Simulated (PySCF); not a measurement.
C₃H₇S₃Si (doublet state).
Z-matrix (Å and degrees, GFN2-xTB geometry), rows numbered from 1:
```
Si
S   1  2.1371
C   2  1.9332  1  100.22
C   3  1.4381  2  111.66  1  -162.89
S   4  1.7087  3  117.78  2   -87.30
C   5  1.8268  4   94.90  3    -6.01
S   6  1.8063  5  108.50  4   -23.47
H   1  1.4498  2  103.14  3   177.63
H   1  1.4565  2  107.90  3   -61.46
H   1  1.4597  2  106.47  3    57.72
H   3  1.0865  2  104.27  1   -39.30
H   4  1.0717  3  122.94  2    77.49
H   6  1.0899  5  107.87  4    95.02
H   6  1.0860  5  109.83  4  -143.54
```

The hyperfine couplings belong to this conformer and change with its torsions.

The species is `[SiH3]S[C@@H]1[CH]SCS1` [radical].

Method used: UKS B3LYP, pcH-1 on C H S Si, non-relativistic, mean-field spin-orbit, GIAO in PySCF. Geometry: GFN2-xTB, one conformer, isolated molecule. A GFN2-xTB geometry isn't a minimum of the functional, and hyperfine couplings can be far from their values at a DFT geometry. The SCF solution wasn't tested for stability.

Principal values of hyperfine tensors in MHz (contact, dipolar and spin–orbit terms together), for some of the nuclei:

```
atom  isotope      A1      A2      A3
  C4      13C   27.55   28.28  220.93
 H12       1H  -77.02  -48.76  -15.56
  S2      33S   28.98   29.61   61.76
 H11       1H   19.31   21.58   32.09
 H13       1H   19.02   19.97   25.42
  H8       1H    7.66    8.37    9.89
  S5      33S  -20.26  -15.28   56.28
 Si1     29Si   -4.94   -0.78   -0.62
```

Question: Split each tensor into its isotropic and traceless parts, and turn a_iso into mT with g = 2.0056.

Answer: a_iso is a third of the trace, T = A − a_iso, and a(mT) = a(MHz)/(g × 13.996). The tensors hold a spin–orbit part: the run splits a_iso into a_FC + a_SO, and T includes its anisotropic share.

```csv
atom,a_iso (MHz),a_FC,a_SO,a_iso (mT),T1,T2,T3
C4,92.25,91.95,0.31,3.286,-64.70,-63.98,128.68
H12,-47.11,-47.21,0.10,-1.678,-29.91,-1.64,31.55
S2,40.12,40.07,0.05,1.429,-11.14,-10.51,21.65
H11,24.33,24.34,-0.01,0.867,-5.02,-2.74,7.76
H13,21.47,21.47,-0.01,0.765,-2.45,-1.50,3.95
H8,8.64,8.64,0.00,0.308,-0.98,-0.27,1.25
S5,6.91,7.38,-0.47,0.246,-27.17,-22.19,49.37
Si1,-2.11,-2.13,0.02,-0.075,-2.83,1.34,1.49
```

Question: What spin density at the nucleus of S5 lies behind its contact coupling (g_N = 0.42921)?

Answer: a_FC = 800.24 MHz bohr³ × g_N × ρ(0)/(2S). With a_FC = 7.38 MHz and 2S = 1, ρ(0) = 0.02148 bohr⁻³.

Question: C3 (13C, g_N = 1.40482) isn't in the table. Its spin density at the nucleus is -0.01883 bohr⁻³. What is its contact coupling?

Answer: By the same relation, a_FC = -21.2 MHz. Its full tensor has the principal values -25.47, -21.04, -16.99 MHz.

Question: Name the largest traceless tensor T of the table and describe it.

Answer: C4: -64.7, -64.0, 128.7 MHz (the dipolar term alone has -65.1, -63.9, 129.0), axial, in the ratio −1:−1:+2, the form that spin in one p orbital centred on that nucleus gives.

Question: What first-order splitting does S2 cause when the field lies along A1, A2 or A3 of its tensor (g taken as isotropic, no quadrupole term)?

Answer: 4 lines (I = 3/2), spaced by |A_i|/(g × 13.996): 1.03, 1.05, 2.20 mT along the axes of A1, A2 and A3.

Time and hardware: the PySCF run behind this (14 atoms in its input) needed 1.9 min on one thread of Arm Neoverse V1, with a peak memory of 1 GiB. The host was shared with other jobs.
